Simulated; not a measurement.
Total energies of Ge₂C₄ from the program at B3LYP-D4/def2-TZVP, gas phase (1 Eh = 27.2114 eV = 2625.5 kJ/mol). The reference geometry is relaxed at r2SCAN-D4/def2-SVP.

```xyz
6

Ge    1.808    0.389    0.326
Ge   -1.809   -0.392   -0.328
C    -0.560   -0.919    1.109
C    -0.308    0.100   -1.514
C     0.561    0.921   -1.110
C     0.308   -0.099    1.516
```

```tsv
state	geometry	energy (Eh)
charge 0 singlet	reference	-4306.38460
charge 1 doublet	reference	-4306.04259
free Ge atom (triplet)	–	-2076.96514
free C atom (triplet)	–	-37.85948
```

B3LYP takes the VWN-RPA correlation.

(1) Work out the vertical ionisation energy to the doublet.

(2) What is the binding energy per atom against free atoms?

(1) E(charge 1 doublet) − E(charge 0 singlet) = -4306.04259 − (-4306.38460) = 0.34201 Eh = 9.31 eV. For comparison, −ε of the highest occupied level is 7.28 eV at this level, 2.03 eV less.

(2) Atoms: 2 × (-2076.96514) + 4 × (-37.85948) = -4305.36820 Eh. Binding: -4305.36820 − (-4306.38460) = 1.01640 Eh = 27.66 eV, or 4.61 eV for each of 6 atoms (no zero-point energy, no counterpoise term).

The restricted singlet is unstable towards broken spin symmetry in Hartree–Fock (as tested in another run); at B3LYP-D4/def2-TZVP this wasn't settled. 

The structure comes from a short search, and lower isomers may exist.

Timing: of two timed runs behind this (B3LYP-D4/def2-TZVP single point; inputs of 6 atoms), the shorter needed 6.5 s of wall time and the longer 24 s, on 4 threads of Arm Neoverse V2. Launch command: `dft run in.yaml --threads 4 --pin off --events-out ev --progress --plain --max-ram 4787MiB`. The hosts were shared with other jobs. The program was a development build.
